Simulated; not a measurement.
Reactions of C$_{4}$H$_{6}$O, SMILES `C#CCOC`.

Gas-phase electronic energies from the program, PBE0-D4/def2-TZVP geometries. CBS: MP2 limit from def2 TZ/QZ plus the TZ coupled-cluster correction, frozen cores. This one scheme is used for every species. DFT in def2-TZVPP. B3LYP here is the variant with VWN-RPA as its local correlation; programs differ in this. No spin–orbit coupling; open shells (•) take unrestricted orbitals. One conformer a species, not always the lowest.

```tsv
reaction	CCSD(T)/CBS(def2) (kcal/mol)
`C#CCOC` + NH₃ → `COCN` + `C#C`	5.8
`C#CCOC` + `C1[SiH2]S1` → `C#C[SiH]1CS1` + `COC`	-14.3
`C#CCOC` → `C#COC` + `[CH2]` (triplet)	109.9
`C#CCOC` → `[CH3]`• + `C#CC[O]`•	92.6
`C#CCOC` + `OCF` → `C#CCOCF` + CH₃OH	?
`C#CCOC` + `CB(O)S` → `COB(C)S` + `C#CCO`	?
`C#CCOC` → `C=COC=C`	-19.0
`C#CCOC` → `C#CCO` + `[CH2]` (triplet)	94.3
`C#CCOC` + H₂ → `COC` + `C#C`	-9.7
`C#CCOC` + `NCS` → `C#CSCN` + `COC`	?
```

Fill in the missing values. (Estimate.)

Computed: `C#CCOC` + `OCF` → `C#CCOCF` + CH₃OH: +1.1 kcal/mol; `C#CCOC` + `CB(O)S` → `COB(C)S` + `C#CCO`: +1.9 kcal/mol; `C#CCOC` + `NCS` → `C#CSCN` + `COC`: -2.7 kcal/mol.

Largest T1 diagnostic: 0.019, for `C#CC[O]`•.

Wall-clock times of runs on species here (2 to 12 atoms): PBE0-D4/def2-TZVPP single point (21 runs), 0.05 to 16 s each; PBE0-D4/def2-TZVP vibrational analysis (17 runs), 0.15 s to 11 min each. They ran on 2 to 4 threads of various AMD EPYC, Arm Neoverse and Intel Xeon processors (where recorded). Some hosts were shared with other jobs. The program was a development build.
